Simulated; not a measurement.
A set of 12 reactions (group exchange), with CCSD(T)/CBS values in kJ/mol:

| reaction | ΔE |
| --- | --- |
| `C[SiH2][Te][SiH3]` + `CC=O` → `CC(=O)[Te][SiH3]` + `C[SiH3]` | 73.2 |
| `C#C[SiH2]CCl` + CH₃OH → `OC[SiH2]CCl` + `C#C` | 51.6 |
| `F[Si](F)(Cl)[S][GeH2][Cl]` + `NC=O` → `N[C](=O)[GeH2][Cl]` + `F[Si](F)(S)Cl` | 63.3 |
| `C[SiH](C)CCl` + `N=CF` → `N=C(F)CCl` + `C[SiH2]C` | 20.5 |
| `C[SiH2]C` + `CO[SiH2]Cl` → `C[SiH2]O[SiH2]Cl` + `CC` | -165.9 |
| `C[O][Mg][O]C` + `O=CCS` → `C[O][Mg][SH]` + `COCC=O` | 9.2 |
| `[O]=[Nb]([F])([F])[Cl]` + `COCO` → `[O]=[Nb]([OH])([F])[Cl]` + `COCF` | 18.7 |
| `[SeH][SiH]1C[SiH2]1` + CH₃OH → `OC[SiH]1C[SiH2]1` + H₂Se | 109.5 |
| `[CH3][Al]([OH])[AlH2]` + `CF` → `[CH3][Al]([OH])[CH2]F` + `[AlH3]` | 24.2 |
| `F/C=[C](/F)[GaH2]` + `[OH][GaH2]` → `[OH][GaH][GaH2]` + `F/C=C/F` | -35.1 |
| `BO[SiH](S)Cl` + `COC=O` → `BC(=O)OC` + `O[SiH](S)Cl` | 128.9 |
| `NCBBr` + `C/C(Cl)=C/F` → `NCBCl` + `C/C(Br)=C\F` | -12.4 |

Program: an electronic-structure code. Geometries: PBE0-D4/def2-TZVP. ΔE: electronic, gas phase. CCSD(T)/CBS adds triple-zeta CCSD(T) − MP2 to the extrapolated MP2 energy (def2 sets, frozen cores). This one scheme is used for every species. Double bonds are as drawn, so ΔE can hold a change between cis and trans. DFT in def2-TZVPP. B3LYP here is the variant with VWN-RPA as its local correlation; programs differ in this. def2 core potentials past Kr. For Br, Ga, Ge, Mg, Nb, Se, Te outer-core shells are correlated without core-valence functions, which leaves a few kJ/mol of doubt a bond. Scalar relativity is left out up to krypton. Each species was taken in one conformer, which may not be the lowest. Close contacts that the SMILES don't draw, and that count in the energies: H···Si 1.64 Å in `OC[SiH]1C[SiH2]1`.

Question: Give the mean, mean absolute and largest difference (level minus CCSD(T)/CBS, kJ/mol) for: PBE-D4, r2SCAN-D4, B3LYP-D4, ωB97X-V, ωB97M-V, PBE, r2SCAN, PBE0, MP2/def2-TZVPP, CCSD/def2-TZVPP, CCSD(T)/def2-TZVPP, HF/def2-QZVPP, MP2/def2-QZVPP, HF/CBS(def2). (An estimate is asked.)

Answer: the program gave:
```json
{"level": "PBE-D4", "mean": "-2.7", "mean absolute": "7.3", "largest": "17.1"}
{"level": "r2SCAN-D4", "mean": "-1.7", "mean absolute": "3.4", "largest": "-13.1"}
{"level": "B3LYP-D4", "mean": "-2.2", "mean absolute": "3.3", "largest": "-9.7"}
{"level": "ωB97X-V", "mean": "-0.2", "mean absolute": "3.2", "largest": "-7.5"}
{"level": "ωB97M-V", "mean": "-2.7", "mean absolute": "5.0", "largest": "-17.0"}
{"level": "PBE", "mean": "-3.1", "mean absolute": "8.2", "largest": "18.9"}
{"level": "r2SCAN", "mean": "-1.8", "mean absolute": "3.6", "largest": "-13.3"}
{"level": "PBE0", "mean": "-0.6", "mean absolute": "4.5", "largest": "11.6"}
{"level": "MP2/def2-TZVPP", "mean": "1.5", "mean absolute": "3.6", "largest": "7.2"}
{"level": "CCSD/def2-TZVPP", "mean": "-0.3", "mean absolute": "2.4", "largest": "-6.7"}
{"level": "CCSD(T)/def2-TZVPP", "mean": "-1.0", "mean absolute": "2.7", "largest": "-6.7"}
{"level": "HF/def2-QZVPP", "mean": "3.1", "mean absolute": "10.0", "largest": "24.1"}
{"level": "MP2/def2-QZVPP", "mean": "2.2", "mean absolute": "4.4", "largest": "8.3"}
{"level": "HF/CBS(def2)", "mean": "3.2", "mean absolute": "9.9", "largest": "24.1"}
```

The largest T1 diagnostic in the set is 0.022, for `[O]=[Nb]([OH])([F])[Cl]` (customary mark 0.02).

CCSD(T)/CBS is a level of theory with its own doubt, and the functionals carry their triple-zeta basis error, so these figures describe this set and don't rank the functionals.

Wall times of runs on species here (3 to 14 atoms): PBE-D4/def2-TZVPP single point (46 runs), 0.35 to 5.5 s each on 2 to 4 threads, plus one NVIDIA H100 GPU for one of the runs; B3LYP-D4/def2-TZVPP single point (46 runs), 0.4 to 12 s each on 2 to 4 threads, plus one NVIDIA H100 GPU for one of the runs; B97M-V/def2-TZVPP single point (34 runs), 0.85 to 20 s each on 2 to 4 threads; CCSD(T)/def2-QZVPP single point (10 runs), 4.3 s to 5.7 min each on 2 threads, plus one NVIDIA H100 GPU for 3 of the runs; PBE0-D4/def2-TZVP relaxation (46 runs), 1.1 s to 3.6 min each on 2 to 4 threads, plus one NVIDIA H100 GPU for 3 of the runs; PBE0-D4/def2-TZVP vibrational analysis (34 runs), 4.5 s to 5.6 min each on 2 to 4 threads, plus one NVIDIA H100 GPU for one of the runs. They ran on various AMD EPYC, Arm Neoverse and Intel Xeon processors (where recorded). Some hosts and some GPUs were shared, and the program was a development build.
